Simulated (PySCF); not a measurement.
Isomers of C10H7F, mass 146.053 u with the commonest isotopes. Computed with PBE0-D3(BJ)/def2-SVP geometry optimisation, gas phase (PySCF). One conformer each, none proved a minimum here; rigid rotors.

Problem. Order these by rotational constant B, largest first.
A. `c1(ccc2c(c1)cccc2)F` (2-fluoronaphthalene)
B. `F/C=C1/C=Cc2ccccc21`
C. `Fc1cccc2ccccc12` (1-fluoronaphthalene)

Solution. C (1125 MHz), B (1014 MHz), A (808.1 MHz).

Problem. Order these by radius of gyration √(Σ m r²/M), largest first.
A. 1-fluoronaphthalene, `Fc1cccc2ccccc12`
B. `F/C=C1/C=Cc2ccccc21`
C. 2-fluoronaphthalene (`Fc1ccc2ccccc2c1`)

Solution. C (2.344 Å), B (2.279 Å), A (2.208 Å).

Problem. Order these by rotational constant C, smallest first.
A. `c1ccc2c(c1)cc(cc2)F` (2-fluoronaphthalene)
B. `FC1=CC=CC2=CC=CC=C12` (1-fluoronaphthalene)
C. `F/C=C1/C=Cc2ccccc21`

Solution. A (629.7 MHz), C (666.3 MHz), B (709.8 MHz).

| SMILES | point group | Ia (u·Å²) | Ib (u·Å²) | Ic (u·Å²) | κ | μa (D) | μb (D) | μc (D) |
| --- | --- | --- | --- | --- | --- | --- | --- | --- |
| Fc1ccc2ccccc2c1 | Cs | 177.15 | 625.39 | 802.54 | -0.84 | 1.34 | 0.55 | 0.00 |
| F/C=C1/C=Cc2ccccc21 | Cs | 260.27 | 498.19 | 758.46 | -0.45 | 0.68 | 0.94 | 0.00 |
| Fc1cccc2ccccc12 | Cs | 262.73 | 449.32 | 712.04 | -0.32 | 0.59 | 1.09 | 0.00 |

Time and hardware: 3 timed runs behind this (PBE0-D3(BJ)/def2-SVP geometry optimisation; inputs of 18 atoms) took 89 s to 7 min of wall time each, on one thread of AMD EPYC 9R14 or Arm Neoverse N1 (where recorded). Some hosts were shared, so the times are rough.
